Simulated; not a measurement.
Consider the substitution at a C–S bond: `C[S][Cd][N](C)C` + `C[O][GeH]([OH])[F]` → `C[O][GeH]([F])[O]C` + `C[N](C)[Cd][SH]`.

Calculated with an electronic-structure code (gas phase, PBE0-D4/def2-TZVP geometries, no zero-point term in ΔE). CBS: MP2 limit from def2 TZ/QZ plus the TZ coupled-cluster correction, frozen cores. DFT in def2-TZVPP. Elements past krypton have def2 core potentials. For Cd, Ge outer-core shells are correlated without core-valence functions, which leaves a few kJ/mol of doubt a bond. Scalar relativity is left out up to krypton. One conformer a species, not always the lowest.

| level | ΔE (kJ/mol) |
| --- | --- |
| ωB97X-V | 26.2 |
| ωB97M-V | 29.1 |
| r2SCAN | 31.6 |
| MP2/def2-TZVPP | 35.0 |
| CCSD/def2-TZVPP | 25.5 |
| CCSD(T)/def2-TZVPP | 27.6 |
| SCS-MP2/def2-QZVPP | 32.2 |
| HF/CBS(def2) | 16.3 |

Question: What does CCSD(T)/CBS give? (Best estimate.)

Answer: Computed: +31.5 kJ/mol. The listed levels differ from it by -5.3, -2.4, 0.1, 3.5, -6.0, -3.9, 0.7, -15.2 kJ/mol.

Largest T1 diagnostic among the species: 0.014.

In def2-TZVPP, CCSD(T) changes the Hartree–Fock value by +11.0 kJ/mol (the triples alone add +2.1 kJ/mol) and MP2 changes it by +18.4 kJ/mol.

CCSD(T)/CBS has its own doubt, a few kJ/mol and more with outer-core shells, so smaller differences from it don't rank the levels.

Wall times of runs on species here (10 to 15 atoms): PBE0-D4/def2-TZVPP single point (4 runs), 2.2 to 4 s each on 2 threads, plus one NVIDIA H100 GPU for 3 of the runs; PBE0-D4/def2-TZVP vibrational analysis, 2.3 min on one NVIDIA H100 GPU, with 2 threads. The processor was AMD EPYC 7R13 (where recorded). Some hosts and some GPUs were shared, so the times are rough. The program was a development build.
